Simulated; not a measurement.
Input (RI-MP2/def2-TZVPPD): A basis named .json is the Basis Set Exchange file of that set.

Input:
```yaml
crystal:
  periodic: [false, false, false]
  atoms:
    - {symbol: Al, position_ang: [1.02648321, 0.33286195, 0.30980769]}
    - {symbol: I, position_ang: [-0.27461804, 1.66521205, -1.37820297]}
    - {symbol: I, position_ang: [0.02283913, -1.74685743, 1.30221241]}
basis:
  gaussian:
    orbitals: def2-TZVPPD.json
    fitting: {mean_field: def2-universal-jkfit, correlation: def2-TZVPPD-RIFIT.json}
total_charge: -1
magnetization: {spin_polarized: false}
correlation: {method: mp2, electrons: outside_noble_gas}
```

Output:

```
WARN dft: RAYON_NUM_THREADS=1 ignored (pool sized by the plan → 1); use --threads N
Functional definition: HF
integrals: 0.13 GiB planned
564 factors; integrals over basis functions are off by at most 7.8e-1 eV
539 factors; integrals over basis functions are off by at most 5.5e-1 eV
mean field: 0.59 GiB planned
mean field evaluation 1: about -22731.7146 eV, gradient 1.2e1 eV
mean field evaluation 2: about -22732.0923 eV, gradient 9.2e0 eV
mean field evaluation 4: about -22732.2502 eV, gradient 6.6e-1 eV
mean field evaluation 8: about -22726.5554 eV, gradient 4.5e0 eV
mean field evaluation 16: about -22732.2469 eV, gradient 1.2e0 eV
mean field -22732.25735344 eV, -835.3950492614 hartree, gradient 1.6e-6 eV, S^2 0.000000; 2 other end points of the search recorded, 0 dependent functions left out; unrestricted orbitals would lower it
23 core orbitals not correlated
reference -22732.25735344 eV, -835.3950492614 hartree; 9, 9 occupied and 134, 134 virtual orbitals, 539 factors
second order -9.57573031 eV of doubles, -0.00000000 eV of singles
Total energy: -22741.83308375 eV, -835.7469508598 hartree
```
